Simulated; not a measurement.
Problem. The curium ion Cm3+, configuration [Xe] 4f14 5d10 5f7 6s1.5 6p6 7p0.5 (fractional occupations, a model configuration). Calculated with a radial shooting solver on a logarithmic mesh with Libxc functionals: Dirac Kohn-Sham, exchange-only B88, spin-unpolarised, spherical densities, finite nucleus; open shells fill j = l - 1/2 first; Fermi nuclear charge, rms radius 5.8153 fm.

Spin-orbit splittings of the eigenvalues, e(l+1/2) - e(l-1/2), with zeta = 2 splitting/(2l+1) and mean radii in bohr:

shell  occ.  splitting (eV)  zeta (eV)  <r> j=l-1/2  <r> j=l+1/2
2p        6            4740       3160      0.04254      0.05333
3p        6            1104      736.2       0.1292       0.1486
3d       10           218.5      87.42       0.1278       0.1334
4p        6           294.1      196.1       0.2961       0.3337
4d       10               ?          ?       0.3287       0.3397
4f       14           14.39      4.111       0.3250       0.3304
5p        6           73.28      48.85       0.6352       0.7149
5d       10           10.94      4.377       0.7897       0.8173
5f        7           1.440     0.4115        1.177        1.208
6p        6           12.40      8.267        1.481        1.706
6d        0           1.033     0.4133        2.330        2.422
7p      0.5           2.125      1.417        3.548        3.961

Estimate the 4d splitting.

Solution. 53.29 eV (zeta = 21.32 eV).

Timing: the calculation behind this took 0.2 s of wall time on one thread (processor not recorded).
